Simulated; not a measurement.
Reactions of C₂H₈GeS (`C[S][GeH2][CH3]`).

Isolated molecules relaxed with PBE0-D4/def2-TZVP; ΔE leaves out vibrations. CCSD(T)/CBS is the MP2 limit (def2-TZVPP, def2-QZVPP) plus CCSD(T) − MP2 in def2-TZVPP, frozen cores. This one scheme is used for every species, atoms too. Functionals use def2-TZVPP. B3LYP here is the variant with VWN-RPA as its local correlation; programs differ in this. Open shells (•) are unrestricted, without spin–orbit coupling. Spin–orbit coupling would lower the free atoms: a little for C, S; clearly for Ge. For Ge outer-core shells are correlated without core-valence functions, so the limit isn't a true one: a few kJ/mol of doubt a bond, and 10 to 20 or more in all where bonds break to atoms. Scalar relativity is left out up to krypton. Each species was taken in one conformer, which may not be the lowest.

| reaction | B3LYP-D4 (kJ/mol) | HF/CBS(def2) (kJ/mol) | PBE-D4 (kJ/mol) | ωB97M-V (kJ/mol) |
| --- | --- | --- | --- | --- |
| `C[S][GeH2][CH3]` + `[AlH2][SiH2]Cl` → `C[S][GeH]([CH3])[Cl]` + `[AlH2][SiH3]` | 5 | 7 | 6 | 7 |
| `C[S][GeH2][CH3]` + CH₃NH₂ → `C[NH][GeH2][CH3]` + CH₃SH | 49 | 43 | 53 | 47 |
| `C[S][GeH2][CH3]` → `[CH2]` (triplet) + `[CH3][GeH2][SH]` | 416 | 270 | 431 | 424 |
| `C[S][GeH2][CH3]` → 2 C• + Ge• + 8 H• + S• | 4051 | 3027 | 4094 | 4063 |

(1) Give the CCSD(T)/CBS values in the same order. (An estimate is asked.)

Largest T1 diagnostic: 0.012, for `[AlH2][SiH3]`.

Answers

(1) The program gave: 9, 47, 423, 4070 kJ/mol.

Wall-clock times of runs on species here (3 to 13 atoms): PBE-D4/def2-TZVPP single point (9 runs), 0.4 to 4.1 s each on 2 to 4 threads, plus one NVIDIA H100 GPU for one of the runs; PBE0-D4/def2-TZVP vibrational analysis (9 runs), 1.9 s to 3.3 min each on 2 to 4 threads, plus one NVIDIA H100 GPU for one of the runs. They ran on various AMD EPYC, Arm Neoverse and Intel Xeon processors (where recorded). Some hosts and some GPUs were shared with other jobs. The program was a development build.
